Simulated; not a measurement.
Basis sets compared for cis-Ru(SnCl3)2(CO)4 (Sn2RuC4Cl6O4). Total charge 0; singlet. Geometry PBE-D4/def2-SVP. The program on 2 threads of AMD EPYC 7R13 on a shared host and a share (18 GiB) of an NVIDIA H100 80GB HBM3; times are rough, and most runs start from earlier orbitals.

Cartesian coordinates in Å:
```
C -0.476 1.462 2.023
C -2.185 1.272 -0.299
C -1.319 -1.100 1.056
C 0.610 1.823 -0.604
Cl 0.792 0.024 -3.750
Cl 0.335 -3.149 -1.623
Cl -2.644 -1.181 -2.804
Cl 3.025 0.980 2.437
Cl 1.764 -2.572 2.262
Cl 3.348 -0.894 -0.804
O -0.491 2.031 3.023
O -3.178 1.744 -0.638
O -1.797 -2.056 1.479
O 1.276 2.586 -1.148
Ru -0.509 0.521 0.327
Sn -0.431 -0.933 -1.964
Sn 1.881 -0.557 1.025
```

In the def2 sets Ru, Sn take a core potential; there is no spin–orbit coupling. Single mean-field runs in def2-TZVP are fitted with def2-universal-jkfit. Another isomer (singlet) lies 0.13 eV lower at PBE0-D4/def2-TZVP; other spin states weren't run for this one.

Binding counts from free atoms (C triplet, Cl doublet, O triplet, Ru quintet, Sn triplet) in the same basis, without a counterpoise term.

```tsv
level	functions	energy (Eh)	HOMO (eV)	LUMO (eV)	binding per atom (eV)	wall time
PBE-D4/def2-SVP	303	-3735.7646	-7.42	-4.18	4.86	2.5 s
PBE0-D4/def2-SVP	303	-3735.9160	-8.66	-3.48	4.58	4.4 s
```

**Question.** Estimate the rows for PBE-D4/def2-TZVP (with forces), PBE0-D4/def2-TZVP.

**Answer.** 
```csv
level,functions,energy (Eh),HOMO (eV),LUMO (eV),binding per atom (eV),wall time
PBE-D4/def2-TZVP (with forces),610,-3737.2894,-7.62,-4.34,4.80,4.4 s
PBE0-D4/def2-TZVP,610,-3737.4311,-8.77,-3.56,4.54,3.8 s
```
